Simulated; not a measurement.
The same molecule with X = B, Al, Ga, In. PBE0-D4/def2-TZVP geometries, multiplicity 1. Each molecule was computed in one conformer, which needn't be the lowest.

Elements past krypton have def2 core potentials. Scalar relativity is left out up to krypton.

```json
{"X": "B", "molecule": "`COB(F)F`", "mean X–F bond length / Å": "1.324", "mean X–O bond length / Å": "1.338", "HOMO–LUMO gap (ωB97M-V/def2-TZVPP) / eV": "13.84", "HOMO–LUMO gap (PBE/def2-TZVPP) / eV": "7.76", "size of the dipole moment (PBE/def2-TZVPP) / D": "2.27"}
{"X": "Al", "molecule": "`C[O][Al]([F])[F]`", "mean X–F bond length / Å": "1.636", "mean X–O bond length / Å": "1.661", "HOMO–LUMO gap (ωB97M-V/def2-TZVPP) / eV": "11.81", "HOMO–LUMO gap (PBE/def2-TZVPP) / eV": "5.31", "size of the dipole moment (PBE/def2-TZVPP) / D": "2.02"}
{"X": "In", "molecule": "`C[O][In]([F])[F]`", "mean X–F bond length / Å": "1.930", "mean X–O bond length / Å": "1.954", "HOMO–LUMO gap (ωB97M-V/def2-TZVPP) / eV": "10.11", "HOMO–LUMO gap (PBE/def2-TZVPP) / eV": "3.25", "size of the dipole moment (PBE/def2-TZVPP) / D": "2.53"}
```

(1) Give the row for X = Ga, `C[O][Ga]([F])[F]`. (An estimate is asked.)

Answers

(1) The calculation gave: 
| X | molecule | mean X–F bond length / Å | mean X–O bond length / Å | HOMO–LUMO gap (ωB97M-V/def2-TZVPP) / eV | HOMO–LUMO gap (PBE/def2-TZVPP) / eV | size of the dipole moment (PBE/def2-TZVPP) / D |
| --- | --- | --- | --- | --- | --- | --- |
| Ga | `C[O][Ga]([F])[F]` | 1.734 | 1.750 | 11.41 | 4.49 | 2.21 |

From B to In the mean X–F bond length rises at each step, by 0.606 Å in all; the mean X–O bond length rises at each step, by 0.616 Å in all; the HOMO–LUMO gap (ωB97M-V/def2-TZVPP) falls at each step, by 3.73 eV in all; the HOMO–LUMO gap (PBE/def2-TZVPP) falls at each step, by 4.51 eV in all. Bonds lengthen as the atom grows down the group. Dipoles are sizes alone, and their direction can turn along the series.

Positive LUMOs are unbound, so they and the gaps depend on the basis.

Wall times of runs on species here (8 atoms): PBE0-D4/def2-TZVPP single point (4 runs), 2.6 to 7 s each; B97M-V/def2-TZVPP single point (4 runs), 7.5 to 15 s each; wB97M-V/def2-TZVPP single point (4 runs), 9.5 to 22 s each; PBE0-D4/def2-TZVP relaxation (4 runs), 36 s to 2 min each; PBE0-D4/def2-TZVP vibrational analysis (4 runs), 1.7 to 5.2 min each. They ran on 2 to 4 threads (processor not recorded). The program was a development build.
